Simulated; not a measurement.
Reaction R1 + R2 → P1, each structure at its B3LYP-D3(BJ)/def2-SVP stationary point, reached from a drawn start (curvature not checked).
R1: CF2 (SMILES F[C]F), charge 0, multiplicity 1.
R2: C2F6 (SMILES FC(F)(F)C(F)(F)F), charge 0, multiplicity 1.
P1, the non-covalent complex of CF2 with C2F6, not perfluoropropane (SMILES FC(F)(F)C(F)(F)F.F[C]F) (charge 0, multiplicity 1):
```xyz
11

F      1.236     0.591     0.365
C      0.245     0.348     1.221
F      0.145     1.371     2.066
F      0.521    -0.759     1.905
C     -1.092     0.173     0.459
F     -1.329     1.245    -0.292
F     -1.035    -0.905    -0.323
F     -2.085     0.020     1.331
C      1.308    -0.837    -2.720
F      0.637     0.232    -2.411
F      1.448    -1.479    -1.600
```

P less R. No zero-point or thermal terms. One arrangement of each flexible species, with no search for the lowest. No counterpoise correction, so basis-set superposition can make up a good part of the binding, above all at CCSD(T)/aug-cc-pVDZ.

Frozen-core correlation throughout.

The values were computed with an electronic-structure code (Gaussian basis) for Hartree–Fock, density functionals and correlated methods. All values are computed, each at the level named.

Total energies in hartree:

```csv
structure,PBE/def2-TZVPPD,r2SCAN/def2-TZVPPD,CCSD(T)/aug-cc-pVDZ
R1,-237.576862,-237.702385,-237.239027
R2,-674.941524,-675.309065,-673.994253
P1,-912.516421,-913.011914,-911.235770
```

Problem. Work out the association energy at each level in kcal/mol (1 hartree = 627.50947 kcal/mol), and say how far PBE/def2-TZVPPD lies from CCSD(T)/aug-cc-pVDZ.

Solution. 
- PBE/def2-TZVPPD: (-912.516421) − (-237.576862) − (-674.941524) = 0.001965 hartree = 1.23 kcal/mol
- r2SCAN/def2-TZVPPD: (-913.011914) − (-237.702385) − (-675.309065) = -0.000464 hartree = -0.29 kcal/mol
- CCSD(T)/aug-cc-pVDZ: (-911.235770) − (-237.239027) − (-673.994253) = -0.002490 hartree = -1.56 kcal/mol
PBE/def2-TZVPPD less CCSD(T)/aug-cc-pVDZ: 2.79 kcal/mol, and the two differ in sign. CCSD(T)/aug-cc-pVDZ is the level counted from, the highest shown, and no exact or measured value.

The program is a code for electronic structure.
